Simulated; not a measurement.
Reactions of ClFH4Si2, SMILES `F[SiH]([SiH3])Cl`.

Gas-phase electronic energies from the program, PBE0-D4/def2-TZVP geometries. CBS: MP2 limit from def2 TZ/QZ plus the TZ coupled-cluster correction, frozen cores. This one scheme is used for every species. DFT in def2-TZVPP. Elements past krypton have def2 core potentials. For Ge, In outer-core shells are correlated without core-valence functions, which leaves a few kJ/mol of doubt a bond. Scalar relativity is left out up to krypton. One conformer a species, not always the lowest.

```
                                                                           reaction  B2PLYP (eV)  MP2/CBS(def2) (eV)  CCSD(T)/CBS(def2) (eV)
      `F[SiH]([SiH3])Cl` + `CC(C)[CH2][AlH2]` → `[AlH2][SiH]([SiH3])Cl` + `CC(C)CF`         1.99                2.19                    2.01
         `F[SiH]([SiH3])Cl` + `[NH2][GeH2][Cl]` → `F[SiH](Cl)[NH][GeH2][Cl]` + SiH₄        -0.90               -1.00                   -0.92
           `F[SiH]([SiH3])Cl` + `NC(S)O[SiH3]` → `N[Si](F)([SiH3])Cl` + `[SiH3]OCS`        -1.14               -1.17                   -1.13
`F[SiH]([SiH3])Cl` + `O[SiH](O)[SiH2]Cl` → `O[SiH](O)[SiH2][SiH3]` + `F[SiH](Cl)Cl`        -0.28               -0.31                   -0.30
                  `F[SiH]([SiH3])Cl` + `CN1COC1F` → `FC1OCN1[SiH3]` + `C[SiH](F)Cl`        -1.35               -1.46                   -1.33
          `F[SiH]([SiH3])Cl` + `CC#C[S][GeH3]` → `CC#CS[SiH3]` + `F[SiH](Cl)[GeH3]`        -0.24               -0.29                   -0.26
                      `F[SiH]([SiH3])Cl` + `C#CC#C` → `C#C[SiH](F)Cl` + `C#C[SiH3]`        -0.75               -0.87                   -0.84
                          `F[SiH]([SiH3])Cl` + silanol → `F[SiH](Cl)O[SiH3]` + SiH₄        -1.54               -1.57                   -1.51
      `F[SiH]([SiH3])Cl` + `C[CH2][InH][OH]` → `O[SiH2][SiH](F)Cl` + `C[CH2][InH2]`        -0.31               -0.27                   -0.28
                                    `F[SiH]([SiH3])Cl` + H–F → `F[SiH](F)Cl` + SiH₄        -1.74               -1.68                   -1.64
```

Largest T1 diagnostic: 0.014, for `C[CH2][InH][OH]`.

Wall times of runs on species here (2 to 16 atoms): PBE0-D4/def2-TZVPP single point (29 runs), 0.15 to 12 s each on 2 to 4 threads, plus one NVIDIA H100 GPU for one of the runs; PBE0-D4/def2-TZVP relaxation (29 runs), 0.76 s to 3.1 min each on 2 to 4 threads, plus one NVIDIA H100 GPU for 2 of the runs; CCSD(T)/def2-TZVPP single point (29 runs), 0.25 s to 27 min each on 2 to 4 threads, plus one NVIDIA H100 GPU for 2 of the runs; PBE0-D4/def2-TZVP vibrational analysis (20 runs), 1.2 s to 8.3 min each on 2 to 4 threads. They ran on various AMD EPYC, Arm Neoverse and Intel Xeon processors (where recorded). Some hosts and some GPUs were shared, so the times are rough. The program was a development build.
